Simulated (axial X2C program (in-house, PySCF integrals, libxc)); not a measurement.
# Ω levels of ICfI from open-shell CI on f9 s1

Computed with an axial X2C code built on PySCF integrals: two-component X2C with atomic mean-field Coulomb and Gaunt terms, basis I dyall-v3z, Cf dyall-v3z (cores contracted in-house). Orbitals come from Hartree–Fock averaged over the configuration Cf f9 s1; CI then distributes these electrons over the f, s shells of Cf.

I–Cf–I held linear, both bonds 2.944 Å (near the minimum of the configuration average).

Lowest levels of this model:

| Ω | energy (cm⁻¹) | g∥ | configuration |
| --- | --- | --- | --- |
| 8 | 0 | 21.53 | 100% f9 s1 |
| 7 | 668 | 18.59 | 100% f9 s1 |
| 6 | 1251 | 15.75 | 100% f9 s1 |
| 5 | 1689 | 13.08 | 100% f9 s1 |
| 4 | 1948 | 10.53 | 100% f9 s1 |
| 0 | 2036 | 0.00 | 100% f9 s1 |
| 1 | 2046 | 2.72 | 100% f9 s1 |
| 3 | 2051 | 8.00 | 100% f9 s1 |
| 2 | 2064 | 5.40 | 100% f9 s1 |
| 7 | 3902 | 17.92 | 100% f9 s1 |
| 6 | 4333 | 15.27 | 100% f9 s1 |
| 5 | 4646 | 12.64 | 100% f9 s1 |
| 4 | 4877 | 10.06 | 100% f9 s1 |
| 3 | 5070 | 7.52 | 100% f9 s1 |
| 2 | 5220 | 5.01 | 100% f9 s1 |
| 1 | 5312 | 2.51 | 100% f9 s1 |
| 0 | 5342 | 0.00 | 100% f9 s1 |
| 7 | 8932 | 18.22 | 100% f9 s1 |
| 6 | 8986 | 14.86 | 100% f9 s1 |
| 5 | 9211 | 11.93 | 100% f9 s1 |
| 4 | 9428 | 10.46 | 100% f9 s1 |
| 5 | 9574 | 13.84 | 100% f9 s1 |
| 3 | 9599 | 8.75 | 100% f9 s1 |
| 6 | 9626 | 16.71 | 100% f9 s1 |
| 4 | 9739 | 9.89 | 100% f9 s1 |
| 2 | 9789 | 6.36 | 100% f9 s1 |
| 1 | 9992 | 3.65 | 100% f9 s1 |
| 3 | 10038 | 6.38 | 100% f9 s1 |
| 0 | 10118 | 0.00 | 100% f9 s1 |
| 2 | 10306 | 3.65 | 100% f9 s1 |

g∥ is the magnitude of 2⟨Lz + ge Sz⟩ for the +Ω component.

(1) From Ω and g∥ of the lowest level, whose 2⟨Lz + ge Sz⟩ is positive, find ⟨Sz⟩ and ⟨Lz⟩ (ge = 2.0023).

Occupations of the active spinors in the lowest level by ω, shell by shell in order of energy: -7/2: 0.00; -5/2: 0.97 0.03; -3/2: 0.92 0.08; -1/2: 0.83 0.17 0.00; 1/2: 0.67 0.33 1.00; 3/2: 1.00 1.00; 5/2: 1.00 1.00; 7/2: 1.00. The leading determinant has weight 0.51 among 106.

This point took 16 s on 1 thread of Arm Neoverse V1, with other jobs on the host.

There is no dynamic correlation: spin–orbit spacings and, for f shells, spacings inside one term are the most reliable numbers, splittings between terms come out too wide, and energies between configurations are not reliable, so the lowest level need not be the ground state of the molecule. At most 4 roots were kept for each Ω > 0 (twice that for Ω = 0) within 2.2 eV of the lowest, so higher up levels can be missing between those listed; levels with Ω > 0 are doubly degenerate and listed once, Ω = 0 levels singly. The molecule was held linear; bending was not examined.

## Answers

(1) Ω = ⟨Lz⟩ + ⟨Sz⟩ = 8 and ⟨Lz⟩ + ge⟨Sz⟩ = 10.765, so ⟨Sz⟩ = 2.76 and ⟨Lz⟩ = 5.24.
